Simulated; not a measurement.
Input:

Input:
```yaml
crystal:
  periodic: [false, false, false]
  atoms:
    - {symbol: Ge, position_ang: [0.06687803, -0.59132990, -0.00140343]}
    - {symbol: O, position_ang: [1.70323732, -0.62966900, -0.36875830]}
    - {symbol: Cl, position_ang: [-0.84841036, 1.54454633, 0.15527826]}
    - {symbol: H, position_ang: [-0.94737056, -1.17697927, -1.04822927]}
    - {symbol: H, position_ang: [-0.39564896, -1.12039959, 1.40347513]}
basis:
  gaussian:
    orbitals: def2-TZVPD
hamiltonian:
  xc: {name: r2SCAN0}
total_charge: -1
output: {forces: true}
```

Q: Which total energy does the run end on?

A: -2613.66110 Eh (r2SCAN0/def2-TZVPD). The basis has 158 functions.

It need not be the lowest isomer of its formula. Whether it binds its extra electron was not tested at this geometry.
